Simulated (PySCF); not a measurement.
PySCF input:

```python
from pyscf import gto, scf, dft

mol = gto.M(
    atom='''
    Al   -0.00000000   -0.00000000   -1.15422869
    Cl    0.00000000    0.00000000    0.88264547
    ''',
    basis='def2-tzvpd',
    charge=1,
    spin=1,
    symmetry='C2v',
    verbose=4,
)

mf = dft.UKS(mol, xc='tpssh').density_fit(auxbasis='def2-universal-jkfit')
mf.grids.level = 3
mf.conv_tol = 1e-9
mf.max_cycle = 100
mf.max_memory = 1500
mf.kernel()
if not mf.converged:
    mf = mf.newton()
    mf.kernel(mf.make_rdm1())
mf.analyze()
```

Q: Which total energy does the run end on?

A: -702.39444 Eh (TPSSh/def2-TZVPD).
